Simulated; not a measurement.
Reactions of `C=C=C(S)I`.

Calculated with an electronic-structure code (gas phase, PBE0-D4/def2-TZVP geometries, no zero-point term in ΔE). CCSD(T)/CBS adds triple-zeta CCSD(T) − MP2 to the extrapolated MP2 energy (def2 sets, frozen cores). This one scheme is used for every species, atoms too. For atomizations the MP2-based limit and the directly extrapolated one differ by several kJ/mol either way, and by 10 to 25 for some Ge, Se and Sn compounds, so smaller differences from it don't rank the levels. DFT in def2-TZVPP. No spin–orbit coupling; open shells (•) take unrestricted orbitals. Spin–orbit coupling would lower the free atoms: a little for C, S; strongly for I. def2 core potentials past Kr. Bonds to Br, I are less sure, by a few kJ/mol each and by 10 to 20 or more in all where they break to atoms, as the def2 sets lack core-valence functions. Scalar relativity is left out up to krypton. One conformer a species, not always the lowest.

```csv
reaction,B2PLYP (kJ/mol),CCSD(T)/CBS(def2) (kJ/mol)
`C=C=C(S)I` + HBr → `C=C=C(S)Br` + HI,14,19
`C=C=C(S)I` → 3 C• + 3 H• + I• + S•,2962,2995
`C=C=C(S)I` + H₂ → `C=C=CS` + HI,-72,-64
`C=C=C(S)I` + CH₄ → `C=C=C(C)I` + H₂S,-15,-17
```

Largest T1 diagnostic: 0.013, for `C=C=CS`.

Wall times of runs on species here (2 to 10 atoms): PBE0-D4/def2-TZVPP single point (9 runs), 0.05 to 3.2 s each; PBE0-D4/def2-TZVP vibrational analysis (8 runs), 0.15 s to 2.5 min each. They ran on 2 to 4 threads of various AMD EPYC and Arm Neoverse processors (where recorded). Some hosts were shared with other jobs. The program was a development build.
